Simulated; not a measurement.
Db VII, configuration [Rn] 5f13. Method: Dirac Kohn-Sham, LDA (Slater exchange, Perdew-Zunger correlation), spin-unpolarised, spherical densities, finite nucleus; open shells fill j = l - 1/2 first; Fermi nuclear charge, rms radius 5.96 fm (estimated from 0.836 A^(1/3) + 0.57 fm); computed with a radial shooting solver on a logarithmic mesh with Libxc functionals.

Normalised radial functions P(r) = r R(r) (large component), r in bohr:

| r | 6p1/2 |
|---|---|
| 0.0008493 | 0.0239 |
| 0.001142 | 0.0303 |
| 0.001523 | 0.0384 |
| 0.002031 | 0.0488 |
| 0.002709 | 0.0624 |
| 0.003613 | 0.0801 |
| 0.004858 | 0.1034 |
| 0.006479 | 0.1317 |
| 0.008642 | 0.1644 |
| 0.01153 | 0.1980 |
| 0.01537 | 0.2232 |
| 0.0205 | 0.2239 |
| 0.02757 | 0.1752 |
| 0.03677 | 0.0604 |
| 0.04904 | -0.1119 |
| 0.06541 | -0.2727 |
| 0.08724 | -0.2926 |
| 0.1173 | -0.0626 |
| 0.1564 | 0.2933 |
| 0.2086 | 0.4145 |
| 0.2783 | 0.0401 |
| 0.3712 | -0.5075 |
| 0.499 | -0.5055 |
| 0.6656 | 0.2128 |
| 0.8877 | 0.9488 |
| 1.184 | 1.0824 |
| 1.579 | 0.7057 |
| 2.123 | 0.2684 |
| 2.832 | 0.0575 |
| 3.777 | 0.0058 |

6p1/2: eigenvalue -126.19 eV, 4 radial nodes at r = 0.0410, 0.124, 0.284, 0.620 bohr, <r> = 1.18 bohr, 90 % of the charge inside 1.68 bohr.

The run behind this took 0.24 s of wall time on one thread (processor not recorded).
